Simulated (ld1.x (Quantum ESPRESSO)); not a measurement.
Building the ultrasoft potential for palladium (Wu–Cohen, scalar-relativistic).

The input file (ld1.x (Quantum ESPRESSO) 7.5):

```
&input
   title='Pd', zed=46., rel=1, dft='WC', iswitch=3,
   config='[Kr] 4d9.5 5s0 5p0',
   nld=3, rlderiv=2.05, eminld=-9.0, emaxld=5.0, deld=0.04
 /
 &inputp
   pseudotype=3, tm=.true., lloc=-2, rcloc=1.40,
   nlcc=.false.,
   which_augfun='PSQ', rmatch_augfun_nc=.true.,
   file_pseudopw='Pd.UPF', file_wfcaegen='ae.wfc', file_wfcncgen='nc.wfc', file_beta='beta', file_chi='chi', file_wfcusgen='us.wfc'
 /
6
4S  1  0   2.00   0.00  1.50  1.75  0.0
5S  2  0   0.00   0.00  1.50  1.75  0.0
4P  2  1   6.00   0.00  1.65  1.90  0.0
5P  3  1   0.00   0.00  1.65  1.90  0.0
4D  3  2   9.50   0.00  1.00  1.10  0.0
4D  3  2   0.00  -0.10  1.00  1.10  0.0
 &test
   configts(1)='4s2 4p6 4d9.5 5s0 5p0'
 /
```

Command:

```bash
ld1.x < Pd.in > Pd.out
```

Resulting log (shortened: banner, matrices, multipoles, cross overlaps and the repeated all-electron block are left out):

```
Program LD1 v.7.5
     --------------------------- All-electron run ----------------------------

     Pd
     scalar relativistic calculation

     atomic number is 46.00
     dft =WC   lsd =0 sic =0 latt =0  beta=0.20 tr2=1.0E-14
     Exchange-correlation= WC
                           (   1   4  11   4   0   0   0)
     mesh =1235 r(mesh) =  99.12271 a.u. xmin = -7.00 dx = 0.01250
     1 Ry =  13.60569312 eV, c = 137.03599908

     n l     nl                  e(Ry)          e(Ha)          e(eV)
     1 0     1S 1( 2.00)     -1776.3209      -888.1605    -24168.0776
     2 0     2S 1( 2.00)      -259.6705      -129.8352     -3532.9965
     2 1     2P 1( 6.00)      -232.9001      -116.4501     -3168.7674
     3 0     3S 1( 2.00)       -47.1168       -23.5584      -641.0566
     3 1     3P 1( 6.00)       -38.3159       -19.1579      -521.3139
     4 0     4S 1( 2.00)        -6.6591        -3.3296       -90.6020
     4 1     4P 1( 6.00)        -4.1489        -2.0744       -56.4485
     3 2     3D 1(10.00)       -24.3183       -12.1592      -330.8674
     4 2     4D 1( 9.50)        -0.6625        -0.3313        -9.0141
     5 0     5S 1( 0.00)        -0.5079        -0.2540        -6.9104
     5 1     5P 1( 0.00)        -0.2100        -0.1050        -2.8565

     final scf error:  2.7E-15 reached in  27 iterations

     Etot =  -10090.178555 Ry,   -5045.089277 Ha, -137283.872973 eV

     Ekin =   10465.965284 Ry,    5232.982642 Ha,  142396.711886 eV
     Encl =  -24367.434960 Ry,  -12183.717480 Ha, -331535.842262 eV
     Eh   =    4097.430709 Ry,    2048.715355 Ha,   55748.384826 eV
     Exc  =    -286.139588 Ry,    -143.069794 Ha,   -3893.127423 eV

     normalization and overlap integrals

     s(1S/1S) =  1.000000  <r> =   0.0319  <r2> =    0.0014  r(max) =   0.0207
     s(2S/2S) =  1.000000  <r> =   0.1384  <r2> =    0.0226  r(max) =   0.1175
     s(2P/2P) =  1.000000  <r> =   0.1206  <r2> =    0.0178  r(max) =   0.0938
     s(3S/3S) =  1.000000  <r> =   0.3795  <r2> =    0.1648  r(max) =   0.3401
     s(3P/3P) =  1.000000  <r> =   0.3788  <r2> =    0.1667  r(max) =   0.3358
     s(4S/4S) =  1.000000  <r> =   0.9459  <r2> =    1.0151  r(max) =   0.8469
     s(4P/4P) =  1.000000  <r> =   1.0426  <r2> =    1.2487  r(max) =   0.9129
     s(3D/3D) =  1.000000  <r> =   0.3577  <r2> =    0.1527  r(max) =   0.2819
     s(4D/4D) =  1.000000  <r> =   1.5163  <r2> =    2.8676  r(max) =   1.1012
     s(5S/5S) =  1.000000  <r> =   3.0938  <r2> =   11.0429  r(max) =   2.5127
     s(5P/5P) =  1.000000  <r> =   4.4682  <r2> =   23.4382  r(max) =   3.5214

     ------------------------ End of All-electron run ------------------------

     --------------------- Generating US pseudopotential ---------------------

      Generating local potential from pseudized AE potential:
      Matching radius rcloc =   1.4000
      Enforcing V''(0)=0 (lloc=-2)

      Local pseudo, rcloc= 1.414 Estimated cut-off energy=    16.24 Ry
      Wfc-us  4S rcutus= 1.771  Estimated cut-off energy=    18.17 Ry
      Wfc-us  5S rcutus= 1.771  Estimated cut-off energy=    37.07 Ry
      Wfc-us  4P rcutus= 1.909  Estimated cut-off energy=    23.94 Ry
      Wfc-us  5P rcutus= 1.909  Estimated cut-off energy=    44.91 Ry
      Wfc-us  4D rcutus= 1.101  Estimated cut-off energy=    91.44 Ry
      Wfc-us  4D rcutus= 1.101  Estimated cut-off energy=    92.46 Ry

     Q pseudized with Bessel functions
     Expected ecutrho=     419.1731 due to l1=  2   l2=  2

     ------------------- End of pseudopotential generation -------------------

     Computing logarithmic derivative in   2.04445
     Computing logarithmic derivative in   2.04445
     Computing the partial wave expansion
     R is outside the sphere for l=    0 j= 0.00
     R is outside the sphere for l=    0 j= 0.00
     R is outside the sphere for l=    1 j= 0.00
     R is outside the sphere for l=    1 j= 0.00
     R is outside the sphere for l=    2 j= 0.00
     R is outside the sphere for l=    2 j= 0.00

     ---------------------- Testing the pseudopotential ----------------------

     Pd
     scalar relativistic calculation

     atomic number is 46.00   valence charge is 18.00
     dft =WC   lsd =0 sic =0 latt =0  beta=0.20 tr2=1.0E-14
     mesh =1235 r(mesh) =  99.12271 xmin = -7.00 dx = 0.01250

     n l     nl             e AE (Ry)        e PS (Ry)    De AE-PS (Ry)
     1 0     4S   1( 2.00)       -6.65912       -6.65912       -0.00000
     2 1     4P   1( 6.00)       -4.14889       -4.14889       -0.00000
     3 2     4D   1( 9.50)       -0.66253       -0.66253        0.00000
     2 0     5S   1( 0.00)       -0.50790       -0.50790       -0.00000
     3 1     5P   1( 0.00)       -0.20995       -0.20995       -0.00000

     eps = 4.4E-16  iter =  4

     Etot =  -10090.178555 Ry,   -5045.089277 Ha, -137283.872973 eV
     Etotps =  -258.311359 Ry,    -129.155679 Ha,   -3514.505077 eV

     Ekin =      80.308189 Ry,      40.154095 Ha,    1092.648577 eV
     Encl =    -525.573741 Ry,    -262.786870 Ha,   -7150.795027 eV
     Ehrt =     221.478959 Ry,     110.739479 Ha,    3013.374743 eV
     Ecxc =     -24.898350 Ry,     -12.449175 Ha,    -338.759314 eV
     Epseu=      -9.626416 Ry,      -4.813208 Ha,    -130.974056 eV

     ---------------------- End of pseudopotential test ----------------------
```

Generation and configuration tests took about 3.3 s on one core of a shared server CPU.
